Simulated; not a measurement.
The numbers below are computed, except where a source is named.
The rutherfordium ion Rf91+, 13 electrons, occupied as [Ne] 3s2 3p1.

Code: a radial shooting solver on a logarithmic mesh with Libxc functionals. Model: scalar-relativistic Kohn-Sham, SCAN, spin-polarised, spherical densities, finite nucleus; open shells are filled with parallel spins first (spin-orbit coupling, left out, can overturn this in heavy ions); meta-GGA in the generalised Kohn-Sham scheme; Fermi nuclear charge, rms radius 5.95 fm (estimated from 0.836 A^(1/3) + 0.57 fm).

Energy parts (Ry):
total: -51960.4265
kinetic: 70143.0577
electron-nucleus: -124836.9430
Hartree: 3218.4890
exchange-correlation: -485.0302

Orbitals (lengths in bohr, moments of r in powers of bohr):
orbital  occ.  eigenvalue (Ry)      <r^2>
1s up       1        -12316.43  0.0001809
1s down     1        -12315.88  0.0001809
2s up       1        -2968.888   0.002604
2s down     1        -2968.491   0.002603
2p up       3        -2485.226   0.002496
2p down     3        -2484.645   0.002495
3s up       1        -1195.750    0.01510
3s down     1        -1193.350    0.01511
3p up       1        -1057.158    0.01641

The highest occupied level is 3p up at -14383.4 eV. The spin density at the nucleus is -329.5 e/bohr^3 (1s -453.0, 2s 342.5, 3s -219.0).

Empty levels of this run are not shown, since the potential may be unsettled where no density lies.

Run time: the calculation behind this needed 4.2 s (wall time) on one thread of AMD EPYC 7R43. The host was shared with other jobs.
